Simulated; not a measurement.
The neptunium ion Np87+, configuration [He] 2s2 2p2.

Calculated with a radial shooting solver on a logarithmic mesh with Libxc functionals: scalar-relativistic Kohn-Sham, PBE, spin-unpolarised, spherical densities, point nucleus.

Energy parts (hartree):
| part | energy |
|---|---|
| total | -14507.2382 |
| kinetic | 18915.0118 |
| electron-nucleus | -33773.5761 |
| Hartree | 474.0080 |
| exchange-correlation | -122.6819 |

Orbitals (lengths in bohr, moments of r in powers of bohr):
1s: occ. 2; eigenvalue (hartree) -4794.403; <r^4> 1.815e-07
2s: occ. 2; eigenvalue (hartree) -1188.766; <r^4> 0.00002203
2p: occ. 2; eigenvalue (hartree) -1050.426; <r^4> 0.00001926
3s: occ. 0; eigenvalue (hartree) -499.1179; <r^4> 0.0005570
3p: occ. 0; eigenvalue (hartree) -458.5867; <r^4> 0.0005929

The highest occupied level is 2p at -28584 eV. Summed over all electrons, <r^2> = 0.01392 bohr^2, which gives a Langevin (diamagnetic) susceptibility term of -0.011 x 10^-6 cm^3/mol. For comparison, the ionisation energy in NIST's Atomic Spectra Database is 31910 eV (theoretical). In exact Kohn-Sham theory the highest level is minus the ionisation energy; the functional's error, spin-orbit coupling or QED terms that a run lacks, the filling of open shells and the uncertainty of a tabulated value can all part the two. The density falls to 0.001 e/bohr^3 at r = 0.24 bohr.

Beside tabulated values, note that spin-unpolarised runs miss the spin-polarisation part of the exchange energy of open shells, and scalar-relativistic runs lack spin-orbit coupling.

Cost: the calculation behind this needed 0.05 s of wall time on one thread (processor not recorded).
